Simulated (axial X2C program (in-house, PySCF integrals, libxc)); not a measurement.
## ClMdCl: the levels of the configuration f13 s0

Computed with an axial X2C code built on PySCF integrals: two-component X2C with atomic mean-field Coulomb terms (Gaunt term off), basis Cl dyall-av3z, Md dyall-v3z (cores contracted in-house). Orbitals come from Hartree–Fock averaged over the configuration Md f13 s0; CI then distributes these electrons over the f, s shells of Md.

Cl–Md–Cl held linear, both bonds 2.624 Å (near the minimum of the configuration average).

Active spinors (ω > 0):

```csv
shell,ω,ε (eV),character
f,5/2,-14.47,100% Md f
f,3/2,-14.26,100% Md f
f,1/2,-14.08,99% Md f
f,7/2,-12.13,100% Md f
f,5/2,-11.95,100% Md f
f,3/2,-11.81,100% Md f
f,1/2,-11.67,99% Md f
s,1/2,-0.65,"61% Md s, 22% Md d, 10% Cl s"
```

Lowest levels of this model:

```
  Ω  energy (cm⁻¹)    g∥  configuration
1/2              0  1.19       100% f13
3/2            879  3.49       100% f13
5/2           2162  5.77       100% f13
7/2           3851  8.00       100% f13
1/2          16517  0.81       100% f13
```

g∥ is the magnitude of 2⟨Lz + ge Sz⟩ for the +Ω component.

From Ω and g∥ of the lowest level, whose 2⟨Lz + ge Sz⟩ is positive, find ⟨Sz⟩ and ⟨Lz⟩ (ge = 2.0023).

Ω = ⟨Lz⟩ + ⟨Sz⟩ = 1/2 and ⟨Lz⟩ + ge⟨Sz⟩ = 0.595, so ⟨Sz⟩ = 0.09 and ⟨Lz⟩ = 0.41.

Occupations of the active spinors in the lowest level by ω, shell by shell in order of energy: -7/2: 1.00; -5/2: 1.00 1.00; -3/2: 1.00 1.00; -1/2: 1.00 0.00 0.00; 1/2: 1.00 1.00 0.00; 3/2: 1.00 1.00; 5/2: 1.00 1.00; 7/2: 1.00. The leading determinant has weight 1.00 among 67.

This point took 8 s on 1 thread of Arm Neoverse V2, with other jobs on the host.

There is no dynamic correlation: spin–orbit spacings and, for f shells, spacings inside one term are the most reliable numbers, splittings between terms come out too wide, and energies between configurations are not reliable, so the lowest level need not be the ground state of the molecule. At most 4 roots were kept for each Ω > 0 (twice that for Ω = 0) within 2.2 eV of the lowest, so higher up levels can be missing between those listed; levels with Ω > 0 are doubly degenerate and listed once, Ω = 0 levels singly. States that fill the shells left empty in the average are placed too high. The molecule was held linear; bending was not examined.
